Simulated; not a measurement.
Neutral radium, 88 electrons, occupied as [Rn] 7s2. Method: scalar-relativistic Kohn-Sham, PBE, spin-unpolarised, spherical densities, point nucleus; hard spherical wall at 12 bohr; computed with a radial shooting solver on a logarithmic mesh with Libxc functionals.

Unscreened Slater integrals over Kohn-Sham orbitals (cm^-1). Empty in this configuration: 6d.

| integral | value |
|---|---|
| F0(7s,7s) | 42229 |
| F0(7s,6p) | 52029 |
| G1(7s,6p) | 4933.5 |
| F0(7s,6s) | 53169 |
| G0(7s,6s) | 1946.1 |
| F0(7s,5d) | 54961 |
| G2(7s,5d) | 1717.0 |
| F0(7s,6d) | 44471 |
| G2(7s,6d) | 19694 |
| F0(6p,6p) | 94363 |
| F2(6p,6p) | 51368 |
| F0(6p,6s) | 103730 |
| G1(6p,6s) | 64343 |
| F0(6p,5d) | 115830 |
| F2(6p,5d) | 37704 |
| G1(6p,5d) | 11958 |
| G3(6p,5d) | 11050 |
| F0(6p,6d) | 60338 |
| F2(6p,6d) | 23935 |
| G1(6p,6d) | 23041 |
| G3(6p,6d) | 14234 |
| F0(6s,6s) | 117910 |
| F0(6s,5d) | 139130 |
| G2(6s,5d) | 25376 |
| F0(6s,6d) | 62211 |
| G2(6s,6d) | 9741.1 |
| F0(5d,5d) | 198330 |
| F2(5d,5d) | 105060 |
| F4(5d,5d) | 71206 |
| F0(5d,6d) | 64471 |
| F2(5d,6d) | 10276 |
| F4(5d,6d) | 3882.2 |
| G0(5d,6d) | 1670.8 |
| G2(5d,6d) | 2142.9 |
| G4(5d,6d) | 1804.9 |
| F0(6d,6d) | 48112 |
| F2(6d,6d) | 24060 |
| F4(6d,6d) | 15482 |

Run time: the calculation behind this took 0.17 s on one thread (processor not recorded).
